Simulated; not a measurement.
The same path of C3H9Ga + ClH (15 atoms, charge 0, multiplicity 1) was run twice with different band settings. Lost on the way: Ga1–H2, Cl14–H15. Made: Ga1–Cl14, H2–H15.

Computed with RHF/def2-SVP.

Relaxed end points:

```xyz
15
Properties=species:S:1:pos:R:3
Ga 0.071 -0.274 -0.033
H 0.015 -0.582 1.527
C 1.853 -0.172 -0.921
H 2.249 -1.181 -1.072
H 1.807 0.313 -1.899
H 2.576 0.367 -0.304
C -1.661 -0.209 -1.033
H -2.133 -1.193 -0.913
H -2.324 0.485 -0.504
C -1.591 0.158 -2.519
H -2.579 0.157 -2.987
H -1.164 1.153 -2.669
H -0.968 -0.544 -3.080
Cl 0.028 2.815 0.958
H -0.058 2.377 2.152
```

```xyz
15
Properties=species:S:1:pos:R:3
Ga 0.158 1.060 -0.653
H -0.095 -0.782 2.634
C 1.935 0.304 -1.070
H 1.867 -0.655 -1.588
H 2.488 0.997 -1.711
H 2.517 0.170 -0.156
C -1.649 0.589 -1.322
H -2.208 0.201 -0.463
H -2.151 1.524 -1.588
C -1.705 -0.405 -2.487
H -2.736 -0.621 -2.779
H -1.194 -0.021 -3.373
H -1.236 -1.359 -2.233
Cl 0.190 2.708 0.797
H -0.058 -0.039 2.695
```

Common settings: spring 5.0 eV/Å²; optimiser quadratic models (default); start path through a guess of the saddle point; force threshold 0.05 eV/Å; iteration limit 60; end points relaxed.

| run | movable images | climbing image |
| --- | --- | --- |
| 1 | 5 | yes |
| 2 | 2 | no |

Problem. What does each run give, and how far can it be trusted?

Solution. Run 1: converged after 27 iterations, highest image 0.732 eV above the first end. Neighbouring images differ by up to 1.4 eV, so the band resolves the path poorly. A vibrational analysis at the climbing image gives one clearly imaginary mode, 1403i cm⁻¹, and a faint second one (29i cm⁻¹) that may be numerical noise or a soft torsion: probably a first-order saddle point.
Run 2: converged after 11 iterations, highest image 0.019 eV above the first end. No image climbed, so the highest image needn't sit at the top of the path. A band with more images between the same ends climbed to 0.73 eV, so this one has probably stepped over the top. So few images can step over the top or miss a turn of the path.
The orbitals stay closed-shell, which can raise the energy where a bond breaks towards radicals; this wasn't checked here.

Run times: 5 timed runs behind this took 31 s to 3.1 min of wall time each (median 38 s), on 4 threads of Arm Neoverse V2. Launch command: `dft run input.yaml --threads 4 --pin off --max-ram 5120MiB --backend cpu --events-out ev --progress --plain --runs-dir out`. The hosts were shared with other jobs. The program was a development build.
